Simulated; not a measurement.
Consider the ligand exchange at a B–O bond: `FB(F)O[SiH3]` + `C=N` → `C=NB(F)F` + silanol.

Isolated molecules relaxed with PBE0-D4/def2-TZVP; ΔE leaves out vibrations. CBS: MP2 limit from def2 TZ/QZ plus the TZ coupled-cluster correction, frozen cores. This one scheme is used for every species. Functionals use def2-TZVPP. One conformer a species, not always the lowest.

```json
{"level": "B97M-V", "ΔE (kJ/mol)": "66.5", "difference from CCSD(T)/CBS": "-3.3"}
{"level": "r2SCANh-D4", "ΔE (kJ/mol)": "64.7", "difference from CCSD(T)/CBS": "-5.1"}
{"level": "CAM-B3LYP-D4", "ΔE (kJ/mol)": "65.8", "difference from CCSD(T)/CBS": "-4.0"}
{"level": "B2PLYP", "ΔE (kJ/mol)": "66.1", "difference from CCSD(T)/CBS": "-3.7"}
{"level": "PBE-QIDH", "ΔE (kJ/mol)": "66.9", "difference from CCSD(T)/CBS": "-2.9"}
{"level": "r2SCAN", "ΔE (kJ/mol)": "63.1", "difference from CCSD(T)/CBS": "-6.7"}
{"level": "BHLYP", "ΔE (kJ/mol)": "69.2", "difference from CCSD(T)/CBS": "-0.6"}
{"level": "LC-ωPBE", "ΔE (kJ/mol)": "62.6", "difference from CCSD(T)/CBS": "-7.2"}
{"level": "RPA@PBE/def2-TZVPP", "ΔE (kJ/mol)": "73.5", "difference from CCSD(T)/CBS": "3.7"}
{"level": "HF/def2-SVP", "ΔE (kJ/mol)": "82.9", "difference from CCSD(T)/CBS": "13.1"}
{"level": "MP2/def2-SVP", "ΔE (kJ/mol)": "77.7", "difference from CCSD(T)/CBS": "7.9"}
{"level": "CCSD/def2-SVP", "ΔE (kJ/mol)": "81.1", "difference from CCSD(T)/CBS": "11.3"}
{"level": "SCS-MP2/def2-TZVPP", "ΔE (kJ/mol)": "70.9", "difference from CCSD(T)/CBS": "1.1"}
{"level": "CCSD(T)/def2-TZVPP", "ΔE (kJ/mol)": "71.9", "difference from CCSD(T)/CBS": "2.1"}
{"level": "MP2/def2-QZVPP", "ΔE (kJ/mol)": "67.8", "difference from CCSD(T)/CBS": "-2.0"}
{"level": "MP2/CBS(def2)", "ΔE (kJ/mol)": "66.6", "difference from CCSD(T)/CBS": "-3.2"}
{"level": "CCSD(T)/CBS", "ΔE (kJ/mol)": "69.8", "difference from CCSD(T)/CBS": "0"}
```

Largest T1 diagnostic among the species: 0.013.

At CCSD(T), def2-SVP lies +10.4 kJ/mol from the extrapolated value and def2-TZVPP +2.1 kJ/mol. From r2SCAN to r2SCAN0 (25 % exact exchange), in def2-TZVPP and without D4, ΔE moves by +3.3 kJ/mol. In def2-TZVPP, CCSD(T) changes the Hartree–Fock value by −7.7 kJ/mol (the triples alone add −1.4 kJ/mol) and MP2 changes it by −10.8 kJ/mol.

CCSD(T)/CBS has its own doubt, a few kJ/mol and more with outer-core shells, so smaller differences from it don't rank the levels.

Wall-clock times of runs on species here (5 to 8 atoms): PBE0-D4/def2-TZVPP single point (4 runs), 0.8 to 2.1 s each; CAM-B3LYP-D4/def2-TZVPP single point (4 runs), 1.1 to 2.5 s each; LC-wPBE/def2-TZVPP single point, 2 s; MP2/def2-QZVPP single point (3 runs), 4.3 to 14 s each; CCSD(T)/def2-QZVPP single point, 21 s; PBE0-D4/def2-TZVP vibrational analysis (4 runs), 11 to 74 s each. They ran on 2 threads of Arm Neoverse V2 (where recorded). Some hosts were shared with other jobs. The program was a development build.
